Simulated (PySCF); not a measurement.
Two species compared at the same levels of theory.

First species: C₆H₆F₂S.
Geometry (GFN2-xTB, Å), atoms numbered from 1 in this order:
```
atom  x, y, z in Å
F1     2.232    0.417    0.947
C2     1.016   -0.148    0.772
F3     0.923   -1.097    1.731
C4    -0.139    0.847    0.593
C5    -1.319   -0.116    0.438
C6    -0.674   -1.104   -0.505
S7    -1.304   -2.428   -1.166
C8     0.699   -0.535   -0.688
C9     0.360    0.969   -0.861
H10   -0.252    1.704    1.247
H11   -2.197    0.356   -0.003
H12   -1.619   -0.594    1.371
H13    1.406   -1.066   -1.313
H14    1.245    1.589   -0.968
H15   -0.381    1.213   -1.617
```

Second species: C6H6F2S.
Atom-mapped SMILES: `[F:1][CH:2]([F:3])[C@@H:4]1[CH:5]=[CH:6][C:7](=[S:8])[CH2:9]1` (hydrogens: H10 on C2; H11 on C4; H12 on C5; H13 on C6; H14, H15 on C9)

Levels: CAM-B3LYP/def2-SVPD for HOMO energy, LUMO energy, HOMO–LUMO gap and static isotropic polarisability; TDDFT CAM-B3LYP/def2-SVPD for lowest singlet excitation; TDA CAM-B3LYP/def2-SVPD for lowest triplet excitation (Tamm–Dancoff). Geometries: GFN2-xTB. Each species is one conformer at its optimised geometry, gas phase, non-relativistic unless stated; the electronic structure was computed with PySCF and density fitting.

Dipoles, sizes and rotational constants follow the conformer. The torsions of the flexible species, by atom-mapped SMILES:
- `[F:1][CH:2]([F:3])[C@@H:4]1[CH:5]=[CH:6][C:7](=[S:8])[CH2:9]1`: F1–C2–C4–C5 -63°

The conformers of `FC1(F)[C@@H]2CC(=S)[C@H]1C2` aren't listed.

(1) Which of the two has the higher HOMO energy, and by how much?

(2) Which of the two has the higher T1 energy, and by how much?

(3) Which has the higher static isotropic polarisability?

(4) Which has the higher HOMO–LUMO gap?

(5) Which of the two has the higher S1 energy, and by how much?

(6) Which has the higher LUMO energy?

## Answers

(1) The second: -7.87 eV against -7.93 eV, a difference of 0.06 eV.

(2) The first: 2.13 eV against 1.91 eV, a difference of 0.22 eV.

(3) The second: 95.6 au against 86.2 au, a difference of 9.4 au.

(4) The first: 6.83 eV against 6.21 eV, a difference of 0.62 eV.

(5) The first: 2.58 eV against 2.31 eV, a difference of 0.27 eV.

(6) The first: -1.10 eV against -1.66 eV, a difference of 0.56 eV.

On the first: The principal polarisabilities are 71.8, 77.8 and 109.0 au; their mean is the isotropic value. In wavenumbers S1 is 20800 cm⁻¹ (1 eV = 8065.54 cm⁻¹).

On the second: The polarisability is 14.16 Å³ as a volume (1 au = 0.148185 Å³), or 1.26 au for each of the 76 electrons. S1 lies 3.90 eV below the HOMO–LUMO gap; its leading configuration is HOMO→LUMO, weight 0.97.

Cost: of two timed runs behind this (TDDFT CAM-B3LYP/def2-SVPD; inputs of 15 atoms), the shorter took 78 s of wall time and the longer 84 s, on one thread of Intel Xeon. The hosts were shared with other jobs, which can slow a run.
